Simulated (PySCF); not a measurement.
A series of related molecules.

All values: PBE0/def2-SVPD (PySCF) at GFN2-xTB geometries, gas phase, one conformer each. Core orbitals are frozen in the response; Δα² is half the sum of the squared differences of the principal polarisabilities.

Problem. Rank by mean static polarisability, lowest first.
A. `n1n(ncc1C)C`
B. `c1(C)c(C#C)nn(C)n1`
C. `Cc1nn(C)nc1Cl`
D. `Cc1nn(C)nc1C#N`
E. `n1n(C)nc(C)c1C`
F. `CC1=NN(C)N=C1[SiH3]`

Solution. A (9.96 Å³), E (11.87 Å³), C (12.09 Å³), D (12.47 Å³), B (13.73 Å³), F (14.09 Å³).

Problem. Rank by HOMO energy, lowest first.
A. `C#Cc1nn(C)nc1C`
B. `CC(=O)C1=NN(C)N=C1`
C. `Cc1cnn(C)n1`
D. `Cc1nn(C)nc1C#N`

Solution. D (-7.86 eV), B (-7.54 eV), C (-7.23 eV), A (-6.93 eV).

All values together:

```json
{"SMILES": "Cc1nn(C)nc1F", "formula": "C4H6FN3", "μ (D)": "1.82", "HOMO (eV)": "-7.32", "LUMO (eV)": "-0.30", "α (Å³)": "10.08", "Δα (Å³)": "5.39", "electrons": "60", "α per electron (Å³)": "0.168"}
{"SMILES": "CC(=O)c1cnn(C)n1", "formula": "C5H7N3O", "μ (D)": "4.01", "HOMO (eV)": "-7.54", "LUMO (eV)": "-1.53", "α (Å³)": "12.27", "Δα (Å³)": "7.50", "electrons": "66", "α per electron (Å³)": "0.186"}
{"SMILES": "C#Cc1nn(C)nc1C", "formula": "C6H7N3", "μ (D)": "0.85", "HOMO (eV)": "-6.93", "LUMO (eV)": "-0.65", "α (Å³)": "13.73", "Δα (Å³)": "9.73", "electrons": "64", "α per electron (Å³)": "0.214"}
{"SMILES": "Cc1nn(C)nc1C#N", "formula": "C5H6N4", "μ (D)": "4.70", "HOMO (eV)": "-7.86", "LUMO (eV)": "-1.21", "α (Å³)": "12.47", "Δα (Å³)": "8.14", "electrons": "64", "α per electron (Å³)": "0.195"}
{"SMILES": "Cc1nn(C)nc1C", "formula": "C5H9N3", "μ (D)": "0.24", "HOMO (eV)": "-6.90", "LUMO (eV)": "0.19", "α (Å³)": "11.87", "Δα (Å³)": "5.99", "electrons": "60", "α per electron (Å³)": "0.198"}
{"SMILES": "Cc1cnn(C)n1", "formula": "C4H7N3", "μ (D)": "0.37", "HOMO (eV)": "-7.23", "LUMO (eV)": "0.02", "α (Å³)": "9.96", "Δα (Å³)": "5.32", "electrons": "52", "α per electron (Å³)": "0.192"}
{"SMILES": "Cc1nn(C)nc1Cl", "formula": "C4H6ClN3", "μ (D)": "1.74", "HOMO (eV)": "-7.20", "LUMO (eV)": "-0.32", "α (Å³)": "12.09", "Δα (Å³)": "6.62", "electrons": "68", "α per electron (Å³)": "0.178"}
{"SMILES": "Cc1nn(C)nc1[SiH3]", "formula": "C4H9N3Si", "μ (D)": "0.72", "HOMO (eV)": "-7.26", "LUMO (eV)": "-0.13", "α (Å³)": "14.09", "Δα (Å³)": "6.74", "electrons": "68", "α per electron (Å³)": "0.207"}
```

Conformers: `[CH3:1][C:2](=[O:3])[c:4]1[cH:5][n:6][n:7]([CH3:8])[n:9]1` with C1–C2–C4–C5 180°.

Problem. How closely does the mean polarisability follow the number of electrons in this set?

Solution. The correlation coefficient is 0.77; α per electron runs from 0.168 to 0.214 Å³.

Run times: 8 timed runs behind this (TDDFT PBE0/def2-SVPD; inputs of 14 to 17 atoms) took 35 s to 1.9 min of wall time each (median 57 s), on one thread of Arm Neoverse V1 or Arm Neoverse V2 (where recorded). Some hosts were shared, so the times are rough.
